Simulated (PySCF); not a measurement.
Species: C₃H₇Si (doublet state).
Z-matrix (Å and degrees, GFN2-xTB geometry), rows numbered from 1:
```
Si
C   1  1.8760
C   2  1.5083  1  119.54
C   3  1.4920  2   60.08  1   109.61
H   1  1.4580  2  112.59  3   -40.32
H   1  1.4575  2  112.81  3    89.69
H   2  1.0849  1  115.95  3  -144.32
H   3  1.0806  2  118.38  4   108.29
H   3  1.0803  2  118.49  4  -107.98
H   4  1.0807  2  118.33  3   107.97
H   4  1.0805  2  118.60  3  -108.29
```

The hyperfine couplings belong to this conformer and change with its torsions.

The species is `[SiH2]C1CC1` [radical].

Computed, not measured: PySCF 2.14.0, UKS B3LYP, pcH-1 on C H Si, non-relativistic, mean-field spin-orbit, GIAO. Geometry: GFN2-xTB, one conformer, isolated molecule. The geometry wasn't refined by DFT: couplings that depend on bond lengths, twists or pyramidal angles can differ widely from those at the functional's own minimum, by a factor of two or more for some ions and for spin on atoms past the first row. No stability test was run, so a lower SCF solution isn't excluded.

Task: Where do the isotropic ENDOR lines of H5/H6, H8/H11 and H9/H10 fall at 1216.6 mT, to first order?

Result: For S = 1/2 in fast tumbling each set of equivalent nuclei gives two lines, ν± = |νn ± a/2| to first order, with νn = g_N μN B/h and μN/h = 7.62259 MHz/T.

| nuclei | isotope | g_N | νn (MHz) | a_iso (MHz) | lower line (MHz) | upper line (MHz) |
| --- | --- | --- | --- | --- | --- | --- |
| H5/H6 | 1H | 5.5857 | 51.80 | 28.47 | 37.57 | 66.03 |
| H8/H11 | 1H | 5.5857 | 51.80 | 4.91 | 49.35 | 54.25 |
| H9/H10 | 1H | 5.5857 | 51.80 | 0.93 | 51.33 | 52.27 |

Task: Which pairs are centred on the nuclear Larmor frequency, and which on half the coupling?

Result: Centred on νn, since |a| < 2νn: H5/H6, H8/H11 and H9/H10. No pair has |a| > 2νn.

Task: At what field would the lower line of H5/H6 fall to zero frequency?

Result: Where νn = |a|/2, that is B = 14.23 MHz/(5.5857 × 7.62259 MHz/T) = 334 mT, as far as first order holds there.

Nuclei that the bonding pattern makes equivalent are averaged, as if the motion that swaps them (rotation, inversion, ring flip) were fast. The 1H value of +28.5 MHz is a mean of couplings from 23.3 to 33.6 MHz in this one geometry, not an average over conformers. The 1H value of +4.9 MHz is a mean of couplings from -0.2 to 10.0 MHz in this one geometry, not an average over conformers.

Hardware: an Arm Neoverse V1 with one thread, no GPU (shared host). Cost: 23 s of wall time (with the writing of density and orbital grids), 0.56 GiB resident at most.
